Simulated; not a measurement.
Input:
A basis named .json is the Basis Set Exchange file of that set.

Input:
```yaml
crystal:
  periodic: [false, false, false]
  atoms:
    - {symbol: Ge, position_ang: [0.00094833, -0.00118881, 0.07714831]}
    - {symbol: H, position_ang: [-1.34644060, -0.20077094, -0.80977806]}
    - {symbol: H, position_ang: [0.84269039, -1.03780013, -0.84958551]}
    - {symbol: H, position_ang: [0.47340378, 1.27661299, -0.80938241]}
basis:
  gaussian:
    orbitals: def2-TZVPPD.json
    fitting: {mean_field: def2-universal-jkfit, correlation: def2-TZVPPD-RIFIT.json}
total_charge: -1
magnetization: {spin_polarized: false}
correlation: {method: mp2, electrons: outside_noble_gas}
```

Which total energy does the run end on?

-2077.22724 Eh (RI-MP2/def2-TZVPPD). The basis has 105 functions.
